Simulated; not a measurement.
Results of a calculation; reference values are marked as such.
W, 74 electrons, occupied as [Xe] 4f14 5d4 6s2 (the NIST ground configuration). Level of theory: Dirac Kohn-Sham, PBEsol, spin-unpolarised, spherical densities, point nucleus; open shells are shared between the two j in proportion to 2j + 1 (a radial shooting solver on a logarithmic mesh with Libxc functionals).

Normalised radial functions P(r) = r R(r) (large component), r in bohr:

r           5p1/2    5d3/2
0.001785   0.0118   0.0000
0.002458   0.0171   0.0001
0.003386   0.0252   0.0002
0.004662   0.0376   0.0004
0.006421   0.0564   0.0009
0.008913   0.0849   0.0020
0.01227    0.1240   0.0045
0.0169     0.1741   0.0097
0.02328    0.2279   0.0205
0.03206    0.2645   0.0414
0.04415    0.2454   0.0777
0.06129    0.1210   0.1333
0.0844    -0.1075   0.1933
0.1162    -0.3346   0.2197
0.1601    -0.3387   0.1515
0.2204     0.0161  -0.0393
0.306      0.4814  -0.2675
0.4214     0.4712  -0.3198
0.5803    -0.1586  -0.0862
0.7991    -0.8670   0.3178
1.101     -1.0629   0.6514
1.528     -0.7285   0.7520
2.104     -0.3096   0.6335
2.897     -0.0788   0.4238
3.99      -0.0107   0.2239
5.495     -0.0006   0.0879
7.628     0.0000   0.0232
10.5      0.0000   0.0038
14.47     0.0000   0.0003

5p1/2: eigenvalue -50.324 eV, 3 radial nodes at r = 0.0736, 0.218, 0.544 bohr, <r> = 1.18 bohr, 90 % of the charge inside 1.72 bohr. 5d3/2: eigenvalue -4.963 eV, 2 radial nodes at r = 0.209, 0.625 bohr, <r> = 2.02 bohr, 90 % of the charge inside 3.25 bohr.

Run time: the calculation behind this took 0.2 s (wall time) on one thread (processor not recorded).
